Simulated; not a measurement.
`[SiH3][CH](Cl)[InH2]` + CH₄ → `CC([SiH3])Cl` + `[InH3]` at 500 K and 1 bar (formal exchange of groups at a C–In bond).

Program: an electronic-structure code. Geometries: PBE0-D4/def2-TZVP. ΔE: electronic, gas phase. CCSD(T)/CBS adds triple-zeta CCSD(T) − MP2 to the extrapolated MP2 energy (def2 sets, frozen cores). This one scheme is used for every species. def2 core potentials past Kr. For In outer-core shells are correlated without core-valence functions, which leaves a few kJ/mol of doubt a bond. Close contacts that the SMILES don't draw, and that count in the energies: In···Cl 2.92 Å in `[SiH3][CH](Cl)[InH2]`.

```tsv
species	CCSD(T)/CBS energy (Eh)	H − E (kJ/mol)	S (J/(mol·K))
`[SiH3][CH](Cl)[InH2]`	-980.29470	192.8	446.9
CH₄	-40.46206	135.6	206.8
`CC([SiH3])Cl`	-829.17173	256.4	387.8
`[InH3]`	-191.56739	65.2	255.5
```

H − E and S are ideal-gas, rigid-rotor, harmonic terms from PBE0-D4/def2-TZVP, for one conformer and one mirror image of each species. 1 Eh = 2625.50 kJ/mol, R = 8.31446 J/(mol·K).

Q: By hand: ΔE, ΔH, ΔS and ΔG.

A: ΔE = (-829.17173) + (-191.56739) − (-980.29470) − (-40.46206) = 0.01764 Eh = 46.3 kJ/mol. Δ(H − E) = 256.4 + 65.2 − 192.8 − 135.6 = -6.8, so ΔH = 39.5 kJ/mol. ΔS = 387.8 + 255.5 − 446.9 − 206.8 = -10.4 J/(mol·K). ΔG = 39.5 − 500 × (-10.4)/1000 = 44.7 kJ/mol.

Q: By hand: the equilibrium constant, and the temperature at which ΔG would vanish if ΔH and ΔS stayed fixed.

A: log₁₀ K = −ΔG/(RT ln 10) = -4.7. ΔH and −TΔS have one sign here, so there is no such temperature.

The number of gas molecules stays the same, so ΔS is small and ΔH decides. A doubt of 5 kJ/mol in ΔE shifts log₁₀ K by 0.5 here. Other conformers and mirror images would add mixing entropy, several J/(mol·K) or more a flexible species. These are equilibria of isolated gas molecules and say nothing of rates. Largest T1 diagnostic: 0.014 (customary marks: 0.02 for closed shells, 0.045 for open ones).

ΔS is within the doubt of such terms, so its sign, and with it that verdict, could turn.

Wall-clock times of runs on species here (4 to 11 atoms): PBE0-D4/def2-TZVP relaxation (4 runs), 0.85 to 30 s each; PBE0-D4/def2-TZVP vibrational analysis (4 runs), 1.7 s to 2.5 min each. They ran on 2 to 4 threads of Arm Neoverse V1 or Arm Neoverse V2 (where recorded). Some hosts were shared, and the program was a development build.
